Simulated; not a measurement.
**Relative energy of two structures of GaH4MgSi−**

Structure I is a singlet given by its coordinates and structure II is a singlet given by its coordinates. Both are isolated ions in the gas phase, relaxed with B3LYP-D3(BJ)/def2-SVPD.

I (Å):

```yaml
atoms:
  - { symbol: Ga, position_ang: [-1.8233, 0.8866, -0.1504] }
  - { symbol: Mg, position_ang: [0.5516, 1.3101, 1.3923] }
  - { symbol: Si, position_ang: [0.2061, -0.4702, -0.5930] }
  - { symbol: H, position_ang: [1.5233, 2.0262, 2.6602] }
  - { symbol: H, position_ang: [1.6675, -0.2620, -1.0001] }
  - { symbol: H, position_ang: [0.1130, -1.9798, -0.5407] }
  - { symbol: H, position_ang: [-0.6087, 2.3016, 0.2209] }
```

Close contacts (Å): Ga1–Mg2 2.86, Ga1–Si3 2.48, Mg2–Si3 2.69, Ga1–H7 1.90, Mg2–H4 1.75, Mg2–H7 1.92, Si3–H5 1.53, Si3–H6 1.51.

II (Å):

```xyz
7

Ga    0.6873    0.4927    1.0676
Mg    0.8576    2.9530    0.4101
Si    0.2204   -1.5081   -0.0911
H     0.9759    4.6650    0.1208
H    -0.4763    1.6523   -0.0235
H     0.5604   -2.7049    0.7860
H    -1.2509   -1.7502   -0.3797
```

Close contacts (Å): Ga1–Mg2 2.55, Ga1–Si3 2.36, Ga1–H5 1.97, Mg2–H4 1.74, Mg2–H5 1.91, Si3–H6 1.52, Si3–H7 1.52.

Estimate which is lower in electronic energy at CCSD(T)/def2-SVPD + ΔMP2/def2-TZVPPD, and by roughly how much.

The CCSD(T)/def2-SVPD + ΔMP2/def2-TZVPPD calculation puts structure I lower, by 13.5 kcal/mol.

The same difference at several levels:

| level | geometry | E(II) − E(I) (kcal/mol) | departure from the last row (kcal/mol) | job, with rough time for the two |
| --- | --- | --- | --- | --- |
| B3LYP-D3(BJ)/def2-SVPD | B3LYP-D3(BJ)/def2-SVPD | +13.2 | −0.2 | optimisation, 44 s |
| HF/def2-SVPD | B3LYP-D3(BJ)/def2-SVPD | +12.7 | −0.8 | part of the CCSD(T) run |
| MP2/def2-SVPD | B3LYP-D3(BJ)/def2-SVPD | +13.4 | 0.0 | part of the CCSD(T) run |
| CCSD(T)/def2-SVPD | B3LYP-D3(BJ)/def2-SVPD | +12.7 | −0.7 | single point |
| CCSD(T)/def2-SVPD + ΔMP2/def2-TZVPPD | B3LYP-D3(BJ)/def2-SVPD | +13.5 |  | single point, 33 s |

The levels shown agree on the order. The largest departure from CCSD(T)/def2-SVPD + ΔMP2/def2-TZVPPD is that of HF/def2-SVPD, 0.8 kcal/mol. Levels run at GFN2-xTB geometries aren't shown. The last row adds to CCSD(T) the change of the MP2 difference between the two basis sets, here +0.7 kcal/mol.

With harmonic frequencies from B3LYP-D3(BJ)/def2-SVPD (ideal gas, rigid rotor, one conformer each, 298.15 K, 1 atm): on the last row, ΔE + ΔZPE = +13.2 kcal/mol. A mode under 50 cm⁻¹ makes harmonic enthalpies and free energies unreliable, so none is given.

The correlated steps freeze 15 core orbitals; the filled d shell of Ga is correlated; the last core shell of Mg is correlated, in a basis made for valence electrons. Run with an electronic-structure code; the last row on 2 threads of Arm Neoverse V2 on a shared host.

Cost: 10 timed runs behind this (inputs of 7 atoms) took 3.9 to 85 s of wall time each (median 22 s), on 2 threads of Arm Neoverse V2. Launch command: `dft run input.yaml --threads 2 --pin off --max-ram 4350MiB --events-out events.jsonl --progress --plain --runs-dir runs`. The machines were shared with other jobs. The program was a development build.
